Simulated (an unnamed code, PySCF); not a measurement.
Pulling on the Al1–H2 bond in AlH5O2 (SMILES O.[OH][AlH2]) (multiplicity 1 held, fragments rigid). Energies count from the point at 1.584 Å.
Geometry at that point (charge 0, multiplicity 1):
```tsv
atom	x (Å)	y (Å)	z (Å)
Al	0.6369	-0.3381	-0.2165
H	1.1816	-1.6142	0.5474
H	1.6371	0.6731	-0.9246
O	-0.9788	-0.4324	-0.8683
H	-1.4064	-1.2539	-1.1093
O	-0.1270	0.9155	1.1627
H	-1.0434	0.9007	0.8291
H	0.1975	1.8242	1.1170
```

R- and RO- levels are restricted; in cc, def2 and unpolarised 6-31G sets they are followed outwards from rest. Unrestricted levels (U-) break spin symmetry where that is lower. Active spaces are followed from a long bond inwards. Curves can end on different states.

Cores are frozen in the correlated methods. Rows in 6-31G* carry no dispersion term and start afresh at each structure (6-31G* with six Cartesian d functions).

Run with the unnamed code; PySCF for 6-31G* rows.

```tsv
level	energy at R = 5.068 Å (kJ/mol)
R-HF/6-31G*	665.8
R-r2SCAN/cc-pV(T+d)Z	475.8
R-B3LYP/6-31G*	500.5
U-B3LYP/cc-pV(T+d)Z	379.1
R-MP2/cc-pV(T+d)Z	___
R-SCS-MP2/cc-pV(T+d)Z	505.1
R-CCSD(T)/cc-pV(T+d)Z	320.7
FIC-MRCISD on CASSCF(2,2)/cc-pV(T+d)Z	373.2
FIC-MRCISD+Q on CASSCF(2,2)/cc-pV(T+d)Z	382.5
```

The R-CCSD(T) value of 320.7 kJ/mol lies well below the multireference ones because coupled cluster on a closed-shell reference breaks down at so long a bond: it is a failure of the method, not the bond's true energy.

Question: Fill in the missing entries.

Answer: 
- R-MP2/cc-pV(T+d)Z, energy at R = 5.068 Å (kJ/mol): 522.1

Doubts at one or more of the structures used: a restricted determinant that unrestricted orbitals would lower (R-HF/6-31G*, R-r2SCAN/cc-pV(T+d)Z, R-B3LYP/6-31G*, R-MP2/cc-pV(T+d)Z, R-SCS-MP2/cc-pV(T+d)Z, R-CCSD(T)/cc-pV(T+d)Z); a spin-contaminated determinant (U-B3LYP/cc-pV(T+d)Z); other coupled-cluster roots lie near (R-CCSD(T)/cc-pV(T+d)Z); T1 above 0.05 (R-CCSD(T)/cc-pV(T+d)Z).
